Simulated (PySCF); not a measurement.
**How methods differ on the ionisation energy of Pu⁸³⁺**

Pu⁸³⁺ [Ne] 3s1 (2S) → Pu⁸⁴⁺ [Ne] (1S), as a difference of total energies. Calculation: PySCF 2.14, in an even-tempered Gaussian basis (16 s from 31 bohr⁻², ratio 2.5; 13 p from 40 bohr⁻², ratio 2.5; 4 d from 140 bohr⁻², ratio 2.7; 4 f from 220 bohr⁻², ratio 2.7); scalar relativity by spin-free X2C-1e. Correlated levels: outer shells: 1s2 frozen; virtual orbitals above 40 to 60 times the deepest correlated orbital energy dropped. The calculations carry no spin-orbit coupling.

```json
{"method": "UHF", "ionisation energy (eV)": "12858.3"}
{"method": "LDA", "ionisation energy (eV)": "12862.6"}
{"method": "PBE", "ionisation energy (eV)": "12871.7"}
{"method": "PBE0", "ionisation energy (eV)": "12868.4"}
{"method": "r2SCAN", "ionisation energy (eV)": "12857.3"}
{"method": "revPBE", "ionisation energy (eV)": "12870.1"}
{"method": "BP86", "ionisation energy (eV)": "12870.6"}
{"method": "MP2 (outer shells)", "ionisation energy (eV)": "12859.3"}
{"method": "SCS-MP2 (outer shells)", "ionisation energy (eV)": "12859.1"}
```

Breit and QED terms and the two-electron picture change are absent.

For comparison: 12840 ± 190 eV (theoretical estimate listed by NIST; NIST Atomic Spectra Database, ionization energies).
